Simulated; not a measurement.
The numbers below are computed, except where a source is named.
Species: Md29+. Configuration: [Xe] 4f14 5d4.

Level of theory: scalar-relativistic Kohn-Sham, r2SCAN, spin-polarised, spherical densities, finite nucleus; open shells are filled with parallel spins first (spin-orbit coupling, left out, can overturn this in heavy ions); meta-GGA in the generalised Kohn-Sham scheme; Fermi nuclear charge, rms radius 5.89 fm (estimated from 0.836 A^(1/3) + 0.57 fm) (a radial shooting solver on a logarithmic mesh with Libxc functionals).

Energy parts (eV):
part                       energy
total                  -959644.64
kinetic                1181337.51
electron-nucleus      -2416729.56
Hartree                 290090.31
exchange-correlation    -14342.91

Orbitals (lengths in bohr, moments of r in powers of bohr; <r^-3> diverges for s and p1/2):
| orbital | occ. | eigenvalue (eV) | <r^2> | <r^-3> | <1/r> |
|---|---|---|---|---|---|
| 1s down | 1 | -147195.5 | 0.0001988 | - | 146.7 |
| 1s up | 1 | -147195.5 | 0.0001988 | - | 146.7 |
| 2s up | 1 | -29271.23 | 0.002929 | - | 34.68 |
| 2s down | 1 | -29269.04 | 0.002929 | - | 34.68 |
| 2p up | 3 | -23579.64 | 0.002774 | 71500 | 27.27 |
| 2p down | 3 | -23577.73 | 0.002774 | 71510 | 27.27 |
| 3s up | 1 | -8226.688 | 0.01878 | - | 12.67 |
| 3s down | 1 | -8226.205 | 0.01878 | - | 12.67 |
| 3p up | 3 | -6674.485 | 0.02100 | 18080 | 10.62 |
| 3p down | 3 | -6673.870 | 0.02100 | 18080 | 10.62 |
| 3d up | 5 | -5517.676 | 0.01766 | 1821 | 9.721 |
| 3d down | 5 | -5516.240 | 0.01766 | 1820 | 9.720 |
| 4s up | 1 | -2793.634 | 0.08432 | - | 5.573 |
| 4s down | 1 | -2791.977 | 0.08438 | - | 5.569 |
| 4p up | 3 | -2283.857 | 0.1007 | 5065 | 4.783 |
| 4p down | 3 | -2282.575 | 0.1007 | 5055 | 4.780 |
| 4d up | 5 | -1838.592 | 0.1080 | 476.9 | 4.320 |
| 4d down | 5 | -1836.861 | 0.1079 | 476.5 | 4.319 |
| 4f up | 7 | -1395.032 | 0.09985 | 111.3 | 3.990 |
| 4f down | 7 | -1393.072 | 0.09958 | 111.5 | 3.992 |
| 5s up | 1 | -1213.990 | 0.3179 | - | 2.691 |
| 5s down | 1 | -1206.090 | 0.3160 | - | 2.707 |
| 5p up | 3 | -1035.583 | 0.3864 | 1535 | 2.358 |
| 5p down | 3 | -1026.179 | 0.3847 | 1552 | 2.368 |
| 5d up | 4 | -862.7228 | 0.4545 | 140.5 | 2.115 |
| 5d down | 0 | -852.5129 | 0.4528 | 142.0 | 2.123 |
| 5f up | 0 | -690.1918 | 0.5311 | 30.24 | 1.881 |
| 5f down | 0 | -679.6086 | 0.5289 | 30.64 | 1.890 |
| 6s up | 0 | -668.6866 | 0.9164 | - | 1.569 |
| 6s down | 0 | -659.3957 | 0.9226 | - | 1.565 |
| 6p up | 0 | -589.0748 | 1.106 | 656.1 | 1.397 |
| 6p down | 0 | -580.1337 | 1.123 | 648.9 | 1.387 |
| 6d up | 0 | -509.3990 | 1.328 | 60.54 | 1.258 |
| 6d down | 0 | -501.4941 | 1.359 | 58.92 | 1.241 |

The highest occupied level is 5d up at -862.72 eV. Spin moment in Bohr magnetons: 4.

Time and hardware: the run behind this took 0.29 s on one thread (processor not recorded).
